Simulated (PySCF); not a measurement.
**Does the structure fit the spectrum?**

A compound C₅H₁₀FNSi₂ gives the data below (simulated from a calculation) and was assigned the structure `C[C@H]([SiH3])[SiH2]/C(C#N)=C\F`.

¹³C{¹H} NMR (computed): δ 168.6 (CH), 122.7 (C), 108.4 (C), 7.5 (CH), -7.6 (CH3).

¹H NMR (600 MHz, computed): δ 7.49 (m, 1H), 4.45 (m, 1H), 4.33 (m, 1H), 4.14 (d, 3H), 2.01 (m, 1H), 0.58 (m, 3H).

Averaged over atoms made equivalent by symmetry, fast rotation or ring inversion, non-relativistic Hamiltonian, one computed conformer, no solvent model. σ from GIAO-PBE0/pcSseg-1; coordinates at the GFN2-xTB level; PySCF.

Chemical shifts δ = σref − σ; ¹H (σref 31.72) and ¹³C (σref 186.93) vs TMS, all at this level.

**Question.** Compare with the shifts computed for the proposed structure, pairing carbons in order of shift.

**Answer.** Structure with atom numbers: `[CH3:1][C@H:2]([SiH3:3])[SiH2:4]/[C:5]([C:6]#[N:7])=[CH:8]\[F:9]` (H(Xn): hydrogen on atom n).

```json
{"atom": "C8", "computed for proposal": "180.8", "given list": "168.6", "difference": "+12.2"}
{"atom": "C6", "computed for proposal": "120.0", "given list": "122.7", "difference": "-2.7"}
{"atom": "C5", "computed for proposal": "98.1", "given list": "108.4", "difference": "-10.3"}
{"atom": "C1", "computed for proposal": "13.9", "given list": "7.5", "difference": "+6.4"}
{"atom": "C2", "computed for proposal": "0.1", "given list": "-7.6", "difference": "+7.7"}
```

The rms difference is 8.5 ppm and the largest +12.2 ppm at C8 (alkene CH). The carbon types in order of shift don't match either: CH, C, C, CH3, CH for the proposal against CH, C, C, CH, CH3 in the data. The proposal doesn't fit.

**Question.** Which isomer fits?

**Answer.** SMILES C(=C(/[C@@H]([SiH2]C)[SiH3])C#N)/F.

1. Carbon types of the structure: 2 × C, 2 × CH, 1 × CH3, leaving 5 H on heteroatoms.
2. δC 168.6: alkene CH.
3. δC 122.7: nitrile carbon; C≡N carbons fall here, among the sp2 signals but without a proton.
4. δC 108.4: fully substituted alkene carbon; as expected for a trigonal carbon in a double bond.
5. δH 0.58: hydrogen on a methyl carbon bonded to Si; an electropositive neighbour shields it, as in TMS itself.

Other isomers checked: CC#C/C=C/N([SiH3])[SiH2]F (rms 38.8 ppm).

The shifts were computed for this structure.

Splittings by ¹⁹F in the carbon and heteronuclear signals aren't shown, as no couplings were computed. Shifts are as computed. Against solution values, carbons near 30 ppm lie about +3 ppm off and those near 130 ppm about +5 ppm. Of 1211 compounds with measured shifts, 218 miss one by over three times the rms of a fit or turn the order of signals round; such compounds aren't used in these exercises. Multiplicities follow the n + 1 count of equivalent neighbours, as no J values were calculated; m marks all less simple cases, F and P coupling included.

Time and hardware: 3 timed runs behind this (PBE0/pcSseg-1 NMR shielding; inputs of 19 atoms) took 28 to 58 s of wall time each, on one thread of AMD EPYC 9R45 or Intel Xeon Platinum 8375C. The hosts were shared, so the times are rough.
